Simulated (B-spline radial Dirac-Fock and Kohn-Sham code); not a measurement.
## How the binding energies of No⁸⁴⁺ add up

System: the No⁸⁴⁺ ion in the configuration 1s2 2s2 2p6 3s2 3p6; nuclear rms radius 5.8989 fm (A = 259).

Model: ΔSCF Dirac-Fock with Breit, self-energy and vacuum polarisation, finite nucleus, configuration average. Program: a radial B-spline solver. No correlation. Energies are counted from the vacuum level.

All terms are in eV, carry their sign (relaxation lowers the binding energy) and add up to the binding energy; ⟨r⟩ is the mean radius of the orbital in the initial state.

```
subshell  −ε (Koopmans)  relaxation    Gaunt  retardation  self-energy  vacuum polarisation  binding energy  ⟨r⟩ (bohr)
      1s       158365.6      -46.37  -770.41        75.43      -528.40               155.45        157251.3       0.012
      2s        37197.5      -10.24   -98.20         7.73       -95.07                27.48         37029.2       0.047
   2p1/2        36300.7      -14.40  -157.18        10.61       -14.56                 4.86         36130.1       0.038
   2p3/2        29708.5       -9.39   -89.70        21.99        -9.54                -0.66         29621.2       0.049
      3s        14577.1       -1.28   -24.81         2.64       -25.02                 7.31         14535.9       0.119
   3p1/2        14212.1       -1.73   -39.16         3.12        -4.88                 1.51         14171.0       0.111
   3p3/2        12442.5       -1.12   -23.37         6.72        -3.37                -0.18         12421.2       0.128
```

For the deepest level, K (1s), the Breit terms make up -0.442 % of the binding energy, QED -0.237 % and orbital relaxation -0.029 %.

Spin-orbit splittings: 2p 6508.9 eV, 3p 1749.8 eV.

Going to the tabulated ground configuration of the next ion removes an electron from M3 (3p3/2), computed at 12421.2 eV. NIST lists 12420 ± 200 eV as the ionisation energy of this species (theoretical), -1.18 eV from the computed value, within the stated uncertainty.
